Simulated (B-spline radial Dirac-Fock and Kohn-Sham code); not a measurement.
# Pa: non-radiative channels of the M1 vacancy

System: atomic protactinium, configuration [Rn] 5f2 6d1 7s2.

Calculated with an atomic code on a B-spline grid, using one-electron (LDA, Dirac) transition rates at Dirac-Fock energies. Kinetic energies are configuration averages from the vacuum level; the two-hole energies are estimated from single-hole states.

```
transition  kinetic energy (eV)  width (meV)  share (%)
   M1-M2O1                20.17          304        1.6
   M1-M2O2                86.02          313        1.6
   M1-M3N3                133.9          886        4.5
   M1-M2O3                137.4          379        1.9
   M1-M2O5                244.9          269        1.4
   M1-M4N1                318.5          527        2.7
   M1-M3N5                433.6          524        2.7
   M1-M5N1                485.9          721        3.7
   M1-M3N6                776.3         4160       21.4
   M1-M3N7                787.6         5050       25.9
   M1-M5N3                869.8          237        1.2
   M1-M3O2                915.9          237        1.2
   M1-M5N4               1128.6          259        1.3
   M1-M5N5               1171.0          350        1.8
   M1-M5N6               1513.4          239        1.2
   M1-M5N7               1525.5          360        1.8
```

Coster-Kronig rates are the weakest part of this model and often come out 1.5 to 2.5 times too large. The listed channels hold 76 % of the non-radiative rate. Summed by principal shells, of 19.5 eV in all: MMN 75.2 %, MMO 14.6 %, MNN 6.3 %, MMP 1.8 %, MNO 1.6 %.
